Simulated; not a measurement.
The numbers below are computed, except where a source is named.
All-electron atom: Es36+ in [Kr] 4d10 4f14 5s2 5p1 (the NIST ground configuration).

Code: a radial shooting solver on a logarithmic mesh with Libxc functionals. Model: Dirac Kohn-Sham, PBE, spin-unpolarised, spherical densities, finite nucleus; open shells fill j = l - 1/2 first; Fermi nuclear charge, rms radius 5.85 fm (estimated from 0.836 A^(1/3) + 0.57 fm).

Energy parts (hartree):
part                       energy
total                 -33345.3908
kinetic                42768.8597
electron-nucleus      -85011.4984
Hartree                 9399.9333
exchange-correlation    -502.6855

Orbitals (lengths in bohr, moments of r in powers of bohr):
| orbital | occ. | eigenvalue (hartree) | <r^4> |
|---|---|---|---|
| 1s1/2 | 2 | -5137.003 | 1.315e-07 |
| 2s1/2 | 2 | -1022.224 | 0.00001710 |
| 2p1/2 | 2 | -991.2511 | 9.505e-06 |
| 2p3/2 | 4 | -787.1680 | 0.00002055 |
| 3s1/2 | 2 | -295.1208 | 0.0006034 |
| 3p1/2 | 2 | -280.6756 | 0.0005023 |
| 3p3/2 | 4 | -232.5688 | 0.0008767 |
| 3d3/2 | 4 | -209.8180 | 0.0005420 |
| 3d5/2 | 6 | -200.4761 | 0.0006322 |
| 4s1/2 | 2 | -107.8864 | 0.01139 |
| 4p1/2 | 2 | -101.1471 | 0.01126 |
| 4p3/2 | 4 | -87.82755 | 0.01808 |
| 4d3/2 | 4 | -77.16452 | 0.01763 |
| 4d5/2 | 6 | -74.74085 | 0.01990 |
| 4f5/2 | 6 | -60.76860 | 0.01704 |
| 4f7/2 | 8 | -60.07779 | 0.01799 |
| 5s1/2 | 2 | -52.59901 | 0.1365 |
| 5p1/2 | 1 | -49.60905 | 0.1468 |
| 5p3/2 | 0 | -45.17412 | 0.2109 |

The highest occupied level is 5p1/2 at -1349.9 eV. The density falls to 0.001 e/bohr^3 at r = 1.20 bohr. The electron density at the nucleus is 1.121e+07 e/bohr^3.

Timing: the run behind this took 0.13 s (wall time) on one thread (processor not recorded).
